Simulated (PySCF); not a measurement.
CAlCl2F3. Atoms are numbered in the order given.

```xyz
7

Al    -0.0789     0.1333     0.5422
C      0.1465    -0.3414    -1.3978
F     -0.7087     0.3046    -2.2021
F     -0.0215    -1.6552    -1.6189
F      1.3894    -0.0297    -1.8140
Cl    -1.1585     1.8252     1.0854
Cl     0.8181    -1.0759     1.9765
```
Charge 0, spin multiplicity 1.

Geometry optimised at PBE0-D3(BJ)/def2-SVP. The structure was generated by enumeration; whether it is a known compound was not checked.

All values below come from PBE/def2-TZVP run with PySCF.

ESP charges are fitted to the potential on shells at 1.4 to 2.0 van der Waals radii. Atomic charges (e):

```csv
atom,ESP fit,meta-Löwdin,IAO,Löwdin,Mulliken
Al1,0.49,0.79,0.92,-0.54,0.48
C2,0.36,0.49,0.46,-0.82,0.24
F3,-0.17,-0.24,-0.25,0.22,-0.12
F4,-0.16,-0.25,-0.26,0.21,-0.13
F5,-0.16,-0.25,-0.26,0.21,-0.13
Cl6,-0.17,-0.27,-0.31,0.36,-0.17
Cl7,-0.18,-0.27,-0.31,0.36,-0.17
```
